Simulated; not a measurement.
Calculated with an electronic-structure code (gas phase, PBE0-D4/def2-TZVP geometries, no zero-point term in ΔE). CBS: MP2 limit from def2 TZ/QZ plus the TZ coupled-cluster correction, frozen cores. DFT in def2-TZVPP. One conformer a species, not always the lowest.

Consider the redistribution: `[F][AlH][SiH2]Cl` + `B[C](=C)[AlH2]` → `B[C](=C)[AlH][F]` + `[AlH2][SiH2]Cl`.

Q: Is it downhill or uphill in electronic energy at CCSD(T)/CBS, and by how much? (An estimate is asked.)

A: The calculation gave: Downhill: ΔE = -3.0 kJ/mol.

Q: What do these levels give: ωB97M-V, PBE, BLYP, PBE0, r2SCANh, BHLYP, HF/def2-SVP, MP2/def2-SVP, CCSD(T)/def2-SVP, MP2/def2-TZVPP, CCSD/def2-TZVPP, HF/CBS(def2)? (Estimate.)

A: the program gave: ωB97M-V -3.0, PBE -2.8, BLYP -2.2, PBE0 -3.2, r2SCANh -3.8, BHLYP -2.9, HF/def2-SVP -4.0, MP2/def2-SVP -2.5, CCSD(T)/def2-SVP -3.1, MP2/def2-TZVPP -2.7, CCSD/def2-TZVPP -3.6, HF/CBS(def2) -2.9 kJ/mol.

Q: What do rigid-rotor, harmonic-oscillator terms from PBE0-D4/def2-TZVP frequencies (298.15 K, 1 bar) make of the CCSD(T)/CBS value? (An estimate is asked.)

A: The calculation gave: ΔZPE = -0.2 kJ/mol, ΔH = -2.9 kJ/mol, ΔS = 5 J/(mol·K), ΔG = -4.3 kJ/mol. Modes under 50 cm⁻¹ make the entropy rough.

Largest T1 diagnostic among the species: 0.012.

Leaving LDA and LC-ωPBE aside and taking each functional with its dispersion term where it has one, the values, not all of them listed here, spread over 2.4 kJ/mol, from r2SCAN0-D4 to B97M-V.

Wall-clock times of runs on species here (7 to 10 atoms): CCSD(T)/def2-SVP single point (4 runs), 1.1 to 3.4 s each; r2SCAN0-D4/def2-TZVPP single point (4 runs), 3.6 to 7.5 s each; wB97M-V/def2-TZVPP single point (4 runs), 8 to 16 s each; PBE0-D4/def2-TZVP vibrational analysis (4 runs), 58 s to 2.8 min each. They ran on 2 threads of various Arm Neoverse and Intel Xeon processors. The hosts were shared, and the program was a development build.
